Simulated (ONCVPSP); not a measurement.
# How hard is this Li ONCV potential?

- Element: lithium
- Generator: ONCVPSP 4.0.1
- Type: optimised norm-conserving Vanderbilt (ONCV)
- Functional: LDA (Perdew-Wang 92)
- Relativity: scalar-relativistic
- Frozen core: [He]
- Valence charge: 1
- Reference configuration: 2s0.5 (charge +0.5)
- Partial waves: 2s: rc 2.20 bohr, ncon 4, nbas 7, qcut 2.5 1/bohr, 1 projector; p scattering state at 0.14 Ha: rc 1.95 bohr, ncon 4, nbas 7, qcut 4 1/bohr, 2 projectors, debl 3.2 Ha; d scattering state at 0.08 Ha: rc 2.35 bohr, ncon 4, nbas 9, qcut 4.6 1/bohr, 2 projectors, debl 2.7 Ha
- Local potential: polynomial inside 1.50 bohr (lpopt 5, dvloc0 1 Ha)
- Core correction: Teter function fitted to the true core (icmod 2), fcfact 0.2

Task: For each optimised wave give the share of its norm inside rc, the residual kinetic energy above qcut (Ha) and the cutoffs (Ha) for errors of 10, 1, 0.1 and 0.01 mHa per electron.

Result:

```csv
wave,norm inside rc,residual KE,10 mHa,1 mHa,0.1 mHa,0.01 mHa
2s,0.170,3.9e-04,0.5,2.5,5.2,17.5
p projector 1,0.151,2.3e-04,2.9,6.0,10.1,33.8
p projector 2,0.143,1.7e-02,9.2,22.9,47.5,54.8
d projector 1,0.028,7.9e-08,0.7,1.4,3.2,5.9
d projector 2,0.197,7.2e-04,5.7,9.9,17.9,62.8
```

The occupied waves need 2.5 Ha and 5.2 Ha for 1 and 0.1 mHa. The cutoffs count occupied waves only; projector 2 of the p channel, the hardest unoccupied one, needs 23 Ha at the loose tolerance.

The ONCVPSP run behind this took 1.9 s of wall time on one thread (processor not recorded).
